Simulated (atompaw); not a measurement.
holmium PAW (atompaw): all-electron and pseudo phase curves

holmium, PAW, made with atompaw 4.2.0.5 (PBEsol, scalar-relativistic). Core [Kr] 4d10, reference 4f11 5s2 5p6 5d0 6s1 6p1. Waves: 5s (bound); 6s (bound); 5p (bound); 6p (bound); 5d (bound, empty); 5d channel at 0.3 Ry; 4f (bound); 4f channel at 1.7 Ry. Local part: troulliermartins scheme with l = 4 at 1 Ry, radius 2.10 bohr. Core correction: smooth core density matched at 2.95 bohr. Augmentation charge: besselshape compensation charge, radius 2.40 bohr; PAW radius 3.00 bohr; waves and projectors: bloechl.

The phase is arctan(r·u′/u) with u = r·R(r), unwrapped; energies in Ry, scanned from -6 to 5 Ry. A pole is an energy at which the radial function vanishes at the test radius. The pseudo phase is shifted by a multiple of π to meet the all-electron one at the reference energy, and phase errors are pseudo minus all-electron; the curves can meet again beyond the range given. Levels narrower than the energy grid can be missing from the lists of poles.

Task: For each channel, where are the poles, and over which energies does the pseudopotential scatter like the atom?

Result:

```json
{"channel": "s", "radius (bohr)": "3.01", "reference energy (Ry)": "-0.34", "poles, all-electron": "-3.79, 1.90", "poles, pseudo": "-3.79, 1.44, 3.95", "unbroken range about the reference energy with phases within 0.05 rad": "below 1.3", "phase error 1 Ry above the reference energy (rad)": "-0.025"}
{"channel": "p", "radius (bohr)": "3.01", "reference energy (Ry)": "-0.13", "poles, all-electron": "-1.91, 3.19", "poles, pseudo": "-1.91, 2.85", "unbroken range about the reference energy with phases within 0.05 rad": "below 3.3", "phase error 1 Ry above the reference energy (rad)": "-0.024"}
{"channel": "d", "radius (bohr)": "3.01", "reference energy (Ry)": "-0.15", "poles, all-electron": "0.52", "poles, pseudo": "0.52, 1.27", "unbroken range about the reference energy with phases within 0.05 rad": "below 1.0", "phase error 1 Ry above the reference energy (rad)": "-0.006"}
{"channel": "f", "radius (bohr)": "3.01", "reference energy (Ry)": "-0.34", "poles, all-electron": "-0.34, 3.23", "poles, pseudo": "-0.34, 3.37", "unbroken range about the reference energy with phases within 0.05 rad": "below 4.1", "phase error 1 Ry above the reference energy (rad)": "+0.007"}
```

Phases in the s channel:

```
E (Ry)  all-electron  pseudo
 -6.00         1.423   1.422
 -5.52         1.414   1.414
 -5.04         1.404   1.403
 -4.56         1.389   1.388
 -4.08         1.352   1.351
 -3.60        -1.729  -1.730
 -3.12        -1.773  -1.774
 -2.64        -1.802  -1.804
 -2.16        -1.840  -1.842
 -1.68        -1.896  -1.899
 -1.20        -1.995  -1.998
 -0.72        -2.223  -2.225
 -0.24        -2.986  -2.987
  0.24        -4.111  -4.127
  0.72        -4.472  -4.498
  1.20        -4.610  -4.653
  1.68        -4.686  -4.773
  2.16        -4.740  -5.025
  2.64        -4.786  -7.370
  3.12        -4.833  -7.732
  3.60        -4.892  -7.817
  4.08        -4.982  -7.865
  4.56        -5.171  -7.904
```

Run time: the atompaw run behind this needed 38 s on one thread (processor not recorded).
